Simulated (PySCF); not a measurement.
Cartesian coordinates in Å; atom numbers follow the order of the lines, from 1:
```xyz
17

Hf   -0.299   -0.432   -1.575
C     0.358    0.500    0.646
C     1.247    1.700    0.693
C    -1.062    0.505    0.597
C    -1.509   -0.840    0.547
C    -0.374   -1.681    0.564
C     0.778   -0.855    0.622
H     2.212    1.500    0.207
H     1.448    1.989    1.737
H     0.781    2.564    0.195
H    -1.694    1.392    0.598
H    -2.546   -1.169    0.478
H    -0.387   -2.770    0.520
H     1.813   -1.194    0.642
H     1.503   -0.436   -2.048
H    -1.119    1.156   -2.107
H    -1.178   -1.930   -2.255
```

Computed data (PySCF 2.14.0 with density-fitted response routines): PBE0-D3(BJ)/def2-SVP geometry, GIAO KT2/pcSseg-1 (def2-TZVP on Hf) shieldings. One computed conformer, scalar relativity only through the core potential, fast rotation and ring inversion assumed for equivalent nuclei, no solvent.

Referencing at the same level of theory: ¹³C (σ = 183.22 ppm) and ¹H (σ = 31.18 ppm) vs TMS.

```
      atoms  nucleus  count  δ (ppm)
         C3      ¹³C      1     15.8
H15/H16/H17       ¹H      3     5.47
  H8/H9/H10       ¹H      3        ?
    H11/H14       ¹H      2     6.63
      C4/C7      ¹³C      2    101.3
      C5/C6      ¹³C      2        ?
    H12/H13       ¹H      2     6.43
         C2      ¹³C      1    130.6
```

Q: Estimate the values marked ?.

A: 
- C5/C6: 110.4 ppm, carbon bonded to 2 C, Hf, H
- H8/H9/H10: 2.15 ppm, hydrogen on a carbon bonded to C

Hf is described by an effective core potential, so it has no shielding of its own here; spin–orbit effects on the atoms bonded to it, which can be large, are absent, and the values of these neighbours are rough. Shifts are as computed, not scaled to solution data. Of 1211 compounds with measured shifts, 218 miss one by over three times the rms of a fit or turn the order of signals round; such compounds aren't used in these exercises.

Run time: the KT2/pcSseg-1 Hf:def2-TZVP NMR shielding run behind this (17 atoms in its input) took 1.9 min (wall time) on one thread of Intel Xeon at 2.5 GHz, with a peak memory of 1.3 GiB. The host was shared, so the time is rough.
